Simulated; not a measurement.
Reactions of `[NH2][Mo]([OH])(=[S])=[S]`.

Computed with an electronic-structure code on PBE0-D4/def2-TZVP structures; ΔE is electronic, products minus reactants. CBS: MP2 limit from def2 TZ/QZ plus the TZ coupled-cluster correction, frozen cores. This one scheme is used for every species. Elements past krypton have def2 core potentials. For Ge, Mo outer-core shells are correlated without core-valence functions, which leaves a few kJ/mol of doubt a bond. Scalar relativity is left out up to krypton. One conformer a species, not always the lowest.

Q: Order these by ΔE at CCSD(T)/CBS, lowest first. (Estimate.)
A. `[NH2][Mo]([OH])(=[S])=[S]` + `CCB(S)Cl` → `[OH][Mo](=[S])(=[S])[Cl]` + `CCB(N)S`
B. `[NH2][Mo]([OH])(=[S])=[S]` + H₂O → `[OH][Mo]([OH])(=[S])=[S]` + NH₃
C. `[NH2][Mo]([OH])(=[S])=[S]` + CH₄ → `[CH3][Mo]([OH])(=[S])=[S]` + NH₃
D. `[NH2][Mo]([OH])(=[S])=[S]` + HCl → `[NH2][Mo](=[S])(=[S])[Cl]` + H₂O
E. `[NH2][Mo]([OH])(=[S])=[S]` + `[OH][Ge][F]` → `[OH][Mo]([F])(=[S])=[S]` + `[NH2][Ge][OH]`
F. `[NH2][Mo]([OH])(=[S])=[S]` + H–F → `[OH][Mo]([F])(=[S])=[S]` + NH₃

A: A (-81.9 kJ/mol), D (-53.1 kJ/mol), F (-33.8 kJ/mol), B (-15.3 kJ/mol), E (+29.5 kJ/mol), C (+73.4 kJ/mol).

Largest T1 diagnostic: 0.025, for `[CH3][Mo]([OH])(=[S])=[S]`, so its coupled-cluster energy is less sure.

Wall-clock times of runs on species here (2 to 13 atoms): PBE0-D4/def2-TZVP relaxation (15 runs), 0.65 to 38 s each; PBE0-D4/def2-TZVP vibrational analysis (15 runs), 0.8 s to 3.4 min each. They ran on 2 to 4 threads of various AMD EPYC and Arm Neoverse processors (where recorded). Some hosts were shared, and the program was a development build.
